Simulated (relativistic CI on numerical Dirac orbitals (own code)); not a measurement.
## Electric-dipole lines of No

These numbers are calculated, not measured: Dirac-Coulomb-Breit CI, orbitals from a KLI potential per configuration, a model potential for QED, valence Slater integrals scaled by 0.85, P86 correlation energy added to each configuration (own radial code, finite nucleus).

CI space (outside the closed core [Rn] 5f14): 7s², 7s7p, 7p², 7s7d, 6d², 7s6d, 7s8s, 7s8p, 7s9s, 7s6f, 6d7p, 7s9p, 7s8d, 7s7f, 7s5g, 7s9d. Levels of other configurations are missing.

```csv
λ vac (Å),Lower,Upper,A (s⁻¹),gf,Branching (%)
2206.3,7s² ¹S0 [1],7s9p ¹P°1 [30],2.74e+07,5.99e-02,62.7
2470.3,7s² ¹S0 [1],7s8p ¹P°1 [15],1.22e+08,3.35e-01,83.3
3147.5,7s7p ³P°1 [3],7p² ³P2 [50],1.09e+08,8.09e-01,30.4
3209.6,7s7p ³P°0 [2],7p² ³P1 [40],1.51e+08,6.98e-01,43.0
3383.5,7s7p ³P°1 [3],7p² ³P1 [40],6.79e+07,3.49e-01,19.4
3437.3,7s7p ³P°0 [2],7s8d ³D1 [31],1.45e+07,7.71e-02,57.5
3571.6,7s7p ³P°2 [4],7p² ³P2 [50],2.02e+08,1.93e+00,56.2
3597.3,7s7p ³P°1 [3],7s8d ¹D2 [34],2.79e+05,2.71e-03,0.6
3632.4,7s7p ³P°1 [3],7s8d ³D2 [32],2.33e+07,2.30e-01,70.8
3637.5,7s7p ³P°1 [3],7s8d ³D1 [31],7.76e+06,4.62e-02,30.7
3664.7,7s² ¹S0 [1],7s7p ¹P°1 [5],3.49e+08,2.11e+00,100.0
3748.0,7s7p ³P°1 [3],7p² ³P0 [28],3.00e+08,6.31e-01,96.4
3832.9,7s7p ³P°2 [4],7s9d ³D1 [42],1.42e+07,9.39e-02,26.4
3878.7,7s7p ³P°2 [4],7p² ³P1 [40],1.31e+08,8.84e-01,37.3
4061.5,7s7p ³P°0 [2],7s7d ³D1 [16],7.53e+06,5.59e-02,45.1
4152.9,7s6d ³D3 [8],6d7p ³F°4 [52],1.54e+08,3.59e+00,n/a
4162.2,7s7p ³P°2 [4],7s8d ¹D2 [34],1.02e+06,1.32e-02,2.2
4184.5,7s7p ³P°2 [4],7s8d ³D3 [33],2.46e+07,4.52e-01,85.8
4209.2,7s7p ³P°2 [4],7s8d ³D2 [32],3.70e+06,4.92e-02,11.3
4339.4,7s7p ³P°1 [3],7s7d ³D2 [17],1.24e+07,1.76e-01,63.6
4344.0,7s7p ³P°1 [3],7s7d ³D1 [16],6.13e+06,5.20e-02,36.7
4395.8,7s6d ³D1 [6],6d7p ¹D°2 [51],1.56e+07,2.26e-01,n/a
4443.6,7s7p ¹P°1 [5],7p² ³P2 [50],4.61e+07,6.82e-01,12.9
4654.5,7s6d ³D2 [7],6d7p ³F°3 [49],9.69e+07,2.20e+00,74.7
4677.2,7s6d ³D3 [8],6d7p ³F°3 [49],3.06e+07,7.03e-01,23.6
4855.3,7s7p ¹P°1 [5],7s9d ³D1 [42],3.90e+05,4.13e-03,0.7
4929.0,7s7p ¹P°1 [5],7p² ³P1 [40],9.16e+05,1.00e-02,0.3
5023.6,7s6d ¹D2 [9],6d7p ¹D°2 [51],1.02e+08,1.93e+00,n/a
5105.0,7s6d ³D1 [6],7s7f ³F°2 [39],6.40e+07,1.25e+00,69.1
5117.0,7s6d ³D2 [7],7s7f ³F°2 [39],1.91e+07,3.75e-01,20.6
5155.5,7s7p ³P°2 [4],7s7d ³D3 [18],1.61e+07,4.49e-01,95.0
5188.9,7s7p ³P°2 [4],7s7d ³D2 [17],5.02e+06,1.01e-01,25.7
5195.5,7s7p ³P°2 [4],7s7d ³D1 [16],5.57e+05,6.77e-03,3.3
5220.7,7s6d ³D3 [8],7s7f ³F°4 [38],1.30e+07,4.79e-01,89.1
5266.5,7s6d ³D1 [6],7s7f ³F°2 [35],1.17e+07,2.43e-01,46.2
5549.2,7s² ¹S0 [1],7s7p ³P°1 [3],3.22e+06,4.47e-02,100.0
5671.8,7s6d ³D1 [6],7s9p ¹P°1 [30],5.15e+04,7.46e-04,0.1
5773.1,7s6d ³D1 [6],7s9p ³P°2 [29],1.47e+03,3.67e-05,0.0
6037.8,7s7p ³P°0 [2],7s8s ³S1 [10],1.33e+07,2.18e-01,15.3
6069.5,7s7p ³P°1 [3],7s8s ¹S0 [11],2.01e+06,1.11e-02,n/a
6249.2,7s6d ³D3 [8],7s6f ³F°4 [25],2.03e+07,1.07e+00,83.7
6684.0,7s7p ³P°1 [3],7s8s ³S1 [10],3.46e+07,6.95e-01,39.8
6851.4,7s7p ¹P°1 [5],7s7d ¹D2 [19],3.28e+07,1.15e+00,91.2
7271.0,7s7p ¹P°1 [5],7s7d ³D1 [16],4.67e+05,1.11e-02,2.8
8870.3,7s7p ³P°0 [2],7s6d ³D1 [6],1.21e+07,4.27e-01,66.3
```

Terms are leading LS components. Brackets give the number of a level in order of energy, since labels repeat. The list gives strong lines, with weight on those to low levels, without lines whose two gauges differ by over a factor of 2.5, among the lowest 52 of 71 levels, so that lines to higher ones, which can be the strongest, are missing, and without lines across small gaps between configurations, and without 25 lines that miss the measured interval by over 3.5 %, start from a term whose rates miss tabulated ones by over 60 %, have gauges far apart or, lacking measured levels, span too small a gap for the errors found; lines with a level outside our table were not tested and can miss by more. Levels whose partners in the same complex of configurations lie outside the list can be far off, and so can their lines. Rates are taken at the computed energies, electric ones in the length gauge.

Correlation outside the listed configurations is missing or only estimated: errors of thousands of cm⁻¹ between configurations and terms are usual at this charge. Rates and lifetimes follow the computed energies and can be off by large factors. The fine structure of a lone outer electron comes out too small, for d and f at times inverted, and misplaced configurations move strength between like terms.

LS names give the leading component of a level, which can be under half, so a name can repeat, a term be missing and a line seem to break the LS rules.

Timing: the run behind this took 4.8 s of wall time on one thread (processor not recorded).
